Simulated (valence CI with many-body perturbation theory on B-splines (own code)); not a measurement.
Values are calculated unless marked as measured or tabulated.
## Rg⁴⁰⁺: input, log and results

Level of theory: relativistic CI+MBPT: three valence electrons over a frozen Dirac-Fock core [Xe] 4f14, a basis of 9 s, 9 p, 10 d, 8 f, 5 g, 3 h, 1 i functions for each j, with the one-electron correlation potential Σ1 (screened to all orders), the two-electron term Σ2, the three-electron term Σ3, Breit, model QED; selected single and double excitations, second order for the rest (own B-spline code, finite nucleus).

Command, and the settings that its task file holds:

```sh
python run_cv.py task.json out
```

```
atom Rg  Z=111  mass_number=282  rms_radius_fm=6.0522
core [Xe] 4f14
valence 5d3
avg = 1
basis = L
breit = 1
cap = 40000
capref = 1200
cscale = 1
de = 0.0
dress = 0
eps = 2e-08
h = 0.27
hh = 1
l2 = 3
lcore = 6
maxit = 60
n2 = 5
natural = 1
nlev = 60
nno = [6, 6, 7, 6, 4, 3, 1]
nroot = 26
nsp = [3, 3, 3, 2, 1, 0, 0]
pt2 = 1
qed = 1
rpa = 1
s1 = 1
s2 = 1
s3 = 1
screen = 1
tol = 2e-05
```

(1) Roughly how long does this run take on one core of Arm Neoverse V1, and how much memory?

Log. The first blocks belong to the next ion, which gives the ionisation energy. Fields: 2J, parity (1 odd), roots, reference size, generating configurations, candidates as configurations/state functions, variational space P, stored matrix elements, Davidson steps; e2 is the range of second-order energies in hartree. The first line gives the box (bohr), its intervals, the orbitals and the steps of their self-consistent field. Window is the range of levels sought, series limit the energy at which the first omitted orbital would enter, core excitation an estimate of the first excitation out of the core, left out the lowest levels not solved, and shifts from estimates the range by which levels moved from their first estimate, all in cm⁻¹.

```
rmax 4.6 intervals 58 orbitals 81 references ['5d3', '5d2 5f', '5d2 6s', '5d2 6p', '5d 5f2'] scf 3 t 2.0
2J=4 par=0 roots 2 ref 43 generators 2 cand 1141/1141 P 728/728 nnz 0 it 0
2J=4 par=0 roots 2 ref 43 generators 4 cand 456/456 P 932/932 nnz 0 it 0
   second order: generators 9 cand 252/252 e2 -0.00000 -0.00000
2J=0 par=0 roots 2 ref 16 generators 3 cand 345/345 P 309/309 nnz 0 it 0
2J=0 par=0 roots 2 ref 16 generators 4 cand 52/52 P 331/331 nnz 0 it 0
   second order: generators 8 cand 30/30 e2 -0.00000 -0.00000
reference levels 681, estimated 19, window 979863 1/cm; series limit 6308647, core excitation 1306531
2J=3 par=0 roots 5 ref 67 generators 6 cand 3582/8983 P 1734/4665 nnz 5.8e+06 it 4
2J=3 par=0 roots 5 ref 67 generators 11 cand 5522/13955 P 2350/6241 nnz 9.5e+06 it 5
   second order: generators 18 cand 6289/15984 e2 -0.00001 -0.00001
2J=5 par=0 roots 5 ref 81 generators 4 cand 3990/12173 P 1771/5642 nnz 8.5e+06 it 4
2J=5 par=0 roots 5 ref 81 generators 8 cand 4538/14011 P 2439/7648 nnz 1.4e+07 it 5
   second order: generators 15 cand 6765/21332 e2 -0.00002 -0.00001
2J=9 par=0 roots 3 ref 66 generators 3 cand 2078/6096 P 1552/4861 nnz 6.6e+06 it 4
2J=9 par=0 roots 3 ref 66 generators 7 cand 4390/14304 P 2075/6586 nnz 1.2e+07 it 4
   second order: generators 13 cand 6852/23608 e2 -0.00001 -0.00001
2J=1 par=0 roots 2 ref 37 generators 2 cand 1635/2597 P 1409/2316 nnz 0 it 4
2J=1 par=0 roots 2 ref 37 generators 6 cand 3749/6155 P 1952/3234 nnz 2.6e+06 it 4
   second order: generators 11 cand 6135/9805 e2 -0.00001 -0.00001
2J=7 par=0 roots 3 ref 77 generators 2 cand 2385/7100 P 1615/5224 nnz 7.4e+06 it 4
2J=7 par=0 roots 3 ref 77 generators 6 cand 4658/15518 P 2253/7315 nnz 1.4e+07 it 5
   second order: generators 11 cand 7005/24218 e2 -0.00002 -0.00001
2J=11 par=0 roots 1 ref 44 generators 1 cand 1820/4952 P 1118/3219 nnz 3.3e+06 it 4
2J=11 par=0 roots 1 ref 44 generators 2 cand 4138/12583 P 1543/4519 nnz 6e+06 it 4
   second order: generators 6 cand 6608/21393 e2 -0.00002 -0.00002
left out: unestimated 1920144, estimated none, shifts from estimates -14 to 5
operators 7.3
```

The Davidson iterations converged.

The last digits are not significant, and no measured levels were compared; by estimate large intervals hold to a few tenths of a per cent, small ones and those within an open d or f shell to about a per cent. Only levels of the ground parity were solved; by the run's estimate the other parity begins above the list, which can be wrong where configurations are misplaced. The start configuration was taken from a lighter ion of the sequence.

```yaml
Valence_energy: -167.5424 hartree
Ionisation_energy: 1474.1 eV
Reference_configurations_for_the_orbitals: 5d3, 5d2 5f, 5d2 6s, 5d2 6p, 5d 5f2
Radial_orbitals: 81
Box_radius: 4.596 bohr
Largest_variational_space: 7648
Lowest_levels: (5d3/2^3) J=3/2 0, (5d3/2^2 5d5/2) J=5/2 [a] 287580, (5d3/2^2 5d5/2) J=3/2 300900, (5d3/2^2 5d5/2) J=9/2 315250, (5d3/2^2 5d5/2) J=1/2 315360, (5d3/2^2 5d5/2) J=7/2 315810, (5d3/2^2 5d5/2) J=5/2 [b] 376220, (5d3/2 5d5/2^2) J=7/2 [a] 597960, (5d3/2 5d5/2^2) J=9/2 612290, (5d3/2 5d5/2^2) J=3/2 [a] 621820, (5d3/2 5d5/2^2) J=1/2 629530, (5d3/2 5d5/2^2) J=5/2 [a] 630300, (5d3/2 5d5/2^2) J=11/2 636660, (5d3/2 5d5/2^2) J=7/2 [b] 656630 cm⁻¹
```

Levels are named by their leading jj configuration (3d3/2^4 stands for four electrons in 3d with j = 3/2), which in mixed levels can hold well under half, so a name can repeat and another be missing. Letters in brackets count levels of one name in rising energy.

Results:

(1) 79 s on 1 thread of Arm Neoverse V1, on a shared host, peak memory 0.74 GiB.
